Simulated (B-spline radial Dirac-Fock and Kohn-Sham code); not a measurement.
**Cm⁴⁺: non-radiative channels of the M3 vacancy**

System: curium as Cm⁴⁺, [Rn] 5f6.

The computed values come from a radial B-spline solver: one-electron (LDA, Dirac) transition rates at Dirac-Fock energies. Kinetic energies are configuration averages from the vacuum level; the two-hole energies are estimated from single-hole states.

```
transition  kinetic energy (eV)  width (meV)  share (%)
   M3-M4N6                29.27          125        1.1
   M3-M4N7                41.70          189        1.7
   M3-M5N6                241.8         2800       24.9
   M3-M5N7                258.4         3420       30.3
   M3-M4O3                299.1          143        1.3
   M3-M5O1                363.1          325        2.9
   M3-M5O2                438.9          350        3.1
   M3-M5O3                514.2          343        3.0
   M3-M5O4                628.9          117        1.0
   M3-M5O5                640.8          175        1.5
   M3-N3N3               2326.6          137        1.2
   M3-N3N4               2615.7          209        1.9
   M3-N3N5               2672.6          268        2.4
   M3-N3N6               3050.6          208        1.8
   M3-N3N7               3065.7          237        2.1
   M3-N6N7               3788.2          250        2.2
```

Coster-Kronig rates are the weakest part of this model and often come out 1.5 to 2.5 times too large. The listed channels hold 82 % of the non-radiative rate. Summed by principal shells, of 11.3 eV in all: MMN 58.0 %, MNN 18.2 %, MMO 16.2 %, MNO 4.6 %, MMP 2.1 %, MNP 0.5 %.
